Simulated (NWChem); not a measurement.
```tsv
	SMILES	formula	geometry optimised at
A	[Cl][Ca][F]	CaClF	PBE0/def2-SVP
B	B(C)(O)C(O)=O	C2H5BO3	PBE0/def2-SVP
C	F[SiH]([SiH3])[SiH3]	Si3H7F	PBE0/def2-SVP
D	[Cl][Al]([SeH])[SeH]	AlH2Se2Cl	PBE0/def2-SVP
```

### Question
Rank by dipole moment, lowest first, as NWChem gives it at Hartree-Fock/def2-TZVP. Flexible species stand in one conformer each, which need not be the lowest.

### Answer
C (1.42 D), B (1.69 D), D (1.95 D), A (3.94 D)
